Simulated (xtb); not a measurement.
C2H6Al2F4, singlet, geometry from GFN2-xTB (such geometries of metal compounds can be far from the true shape); GFN1-xTB (xtb 6.7.1).

The xtb input:
```
$ xtb mol.xyz --gfn 1 --hess --json

# file mol.xyz
14

Al     1.25537555    -0.04520550     0.01841484
Al    -1.25542875     0.04521618     0.01430249
C     -0.08384632     1.75854606    -0.19075182
H      0.88234424     2.03687963     0.27891306
H     -0.80184652     2.46316570     0.25456678
H     -0.00085581     2.03168938    -1.24984540
F      1.95803689     0.04930675     1.50313152
F      2.19298523     0.17648401    -1.31401683
C      0.08446437    -1.75867018    -0.18932952
H     -0.88324881    -2.03669797     0.27737232
H      0.80101176    -2.46299805     0.25878191
H      0.00491839    -2.03250526    -1.24850878
F     -1.96291507    -0.04832707     1.49678753
F     -2.18870037    -0.17734453    -1.32102635
```

Predict the main parts of the log of this xtb run.


```
   ID    Z sym.   atoms
    1   13 Al     1, 2
    2    6 C      3, 9
    3    1 H      4-6, 10-12
    4    9 F      7, 8, 13, 14

           -------------------------------------------------
          |                Calculation Setup                |
           -------------------------------------------------

           -------------------------------------------------
          |                 G F N 1 - x T B                 |
           -------------------------------------------------

          ...................................................
          :                      SETUP                      :
          :.................................................:
          :  # basis functions                  56          :
          :  # atomic orbitals                  54          :
          :  # shells                           30          :
          :  # electrons                        48          :
          :  # halogen bonds                     0          :
          :  max. iterations                   250          :
          :  Hamiltonian                  GFN1-xTB          :
          :  restarted?                      false          :
          :  GBSA solvation                  false          :
          :  PC potential                    false          :
          :  electronic temp.          300.0000000     K    :
          :  accuracy                    1.0000000          :
          :  -> integral cutoff          0.2500000E+02      :
          :  -> integral neglect         0.1000000E-07      :
          :  -> SCF convergence          0.1000000E-05 Eh   :
          :  -> wf. convergence          0.2000000E-04 e    :
          :  Broyden damping             0.4000000          :
          :  net charge                          0          :
          :  unpaired electrons                  0          :
          ...................................................

 iter      E             dE          RMSdq      gap      omega  full diag
   1    -30.9582165 -0.309582E+02  0.745E+00    4.46       0.0  T
   2    -30.9893349 -0.311184E-01  0.425E+00    4.17       1.0  T
   3    -30.9888232  0.511695E-03  0.784E-01    4.36       1.0  T
   4    -30.9900189 -0.119571E-02  0.751E-02    4.23       1.0  T
   5    -30.9900478 -0.289437E-04  0.245E-02    4.24       1.1  T
   6    -30.9900515 -0.371062E-05  0.298E-03    4.24       9.0  T
   7    -30.9900517 -0.177710E-06  0.366E-04    4.24      73.0  T
   8    -30.9900517 -0.197296E-08  0.167E-04    4.24     160.0  T
   9    -30.9900517 -0.507320E-09  0.161E-05    4.24    1658.3  T

   *** convergence criteria satisfied after 9 iterations ***

         :::::::::::::::::::::::::::::::::::::::::::::::::::::
         ::                     SUMMARY                     ::
         :::::::::::::::::::::::::::::::::::::::::::::::::::::
         :: total energy             -30.857747828431 Eh    ::
         :: gradient norm              0.037478129000 Eh/a0 ::
         :: HOMO-LUMO gap              4.239326932632 eV    ::
         ::.................................................::
         :: SCC energy               -30.990051724982 Eh    ::
         :: -> electrostatic           0.107359303843 Eh    ::
         :: repulsion energy           0.137572546089 Eh    ::
         :: dispersion energy         -0.005268649538 Eh    ::
         :: halogen bond corr.         0.000000000000 Eh    ::
         :: add. restraining           0.000000000000 Eh    ::
         :: total charge               0.000000000000 e     ::
         :::::::::::::::::::::::::::::::::::::::::::::::::::::

           -------------------------------------------------
          |                Numerical Hessian                |
           -------------------------------------------------
step length          :   0.00500
SCC accuracy         :   0.30000
Hessian scale factor :   1.00000
frozen atoms in %    :   0.00000    0
RMS gradient         :   0.03748 !! INCOMPLETELY OPTIMIZED GEOMETRY !!
[...]
          :  linear?                             false      :
          :  only rotor calc.                    false      :
          :  symmetry                               c2      :
          :  rotational number                       2      :
          :  scaling factor                  1.0000000      :
          :  rotor cutoff                   50.0000000 cm⁻¹ :
          :  imag. cutoff                  -20.0000000 cm⁻¹ :
          :.................................................:

    mode    ω/cm⁻¹     T·S(HO)/kcal·mol⁻¹    T·S(FR)/kcal·mol⁻¹   T·S(vib)
   ------------------------------------------------------------------------
       1     41.01    -1.55326 ( 31.16%)    -1.11500 ( 68.84%)    -1.25155
       2     99.60    -1.03226 ( 94.03%)    -0.85230 (  5.97%)    -1.02151
       3    109.13    -0.97921 ( 95.78%)    -0.82522 (  4.22%)    -0.97271
       4    121.57    -0.91689 ( 97.22%)    -0.79326 (  2.78%)    -0.91346
       5    127.73    -0.88845 ( 97.71%)    -0.77861 (  2.29%)    -0.88593
       6    132.78    -0.86623 ( 98.03%)    -0.76713 (  1.97%)    -0.86428
       7    162.18    -0.75260 ( 99.10%)    -0.70790 (  0.90%)    -0.75220
       8    172.65    -0.71746 ( 99.30%)    -0.68936 (  0.70%)    -0.71727
       9    189.09    -0.66688 ( 99.51%)    -0.66243 (  0.49%)    -0.66686
      10    192.85    -0.65600 ( 99.55%)    -0.65659 (  0.45%)    -0.65600
      11    214.36    -0.59816 ( 99.70%)    -0.62528 (  0.30%)    -0.59824
      12    246.66    -0.52306 ( 99.83%)    -0.58371 (  0.17%)    -0.52316
      13    264.66    -0.48623 ( 99.87%)    -0.56285 (  0.13%)    -0.48633
   ------------------------------------------------------------------------

   temp. (K)  partition function   enthalpy   heat capacity  entropy
                                   cal/mol     cal/K/mol   cal/K/mol   J/K/mol
 298.15  VIB  0.222E+05             6370.219     35.313     40.157
         ROT  0.336E+06              888.752      2.981     28.271
         INT  0.747E+10             7258.971     38.294     68.427
         TR   0.196E+28             1481.254      4.968     41.101
         TOT                        8740.2251    43.2624   109.5282   458.2658

       T/K    H(0)-H(T)+PV         H(T)/Eh          T*S/Eh         G(T)/Eh
   ------------------------------------------------------------------------
    298.15    0.139284E-01    0.895430E-01    0.520404E-01    0.375027E-01
   ------------------------------------------------------------------------

         :::::::::::::::::::::::::::::::::::::::::::::::::::::
         ::                  THERMODYNAMIC                  ::
         :::::::::::::::::::::::::::::::::::::::::::::::::::::
         :: total free energy         -30.820245171845 Eh   ::
         ::.................................................::
         :: total energy              -30.857747828431 Eh   ::
         :: zero point energy           0.075614580785 Eh   ::
         :: G(RRHO) w/o ZPVE           -0.038111924199 Eh   ::
         :: G(RRHO) contrib.            0.037502656586 Eh   ::
         :::::::::::::::::::::::::::::::::::::::::::::::::::::
imag cut-off (cm-1) :    5.00
 found            1  significant imaginary frequency
 writing imag mode distorted coords to xtbhess.xyz
 for further optimization.

           -------------------------------------------------
          | TOTAL ENERGY              -30.857747828431 Eh   |
          | TOTAL ENTHALPY            -30.768204812362 Eh   |
          | TOTAL FREE ENERGY         -30.820245171845 Eh   |
          | GRADIENT NORM               0.037478114966 Eh/α |
          | HOMO-LUMO GAP               4.239327066012 eV   |
           -------------------------------------------------
########################################################################
[WARNING] Runtime exception occurred
-1- hessian_numhess: Hessian on incompletely optimized geometry!
########################################################################

normal termination of xtb
```
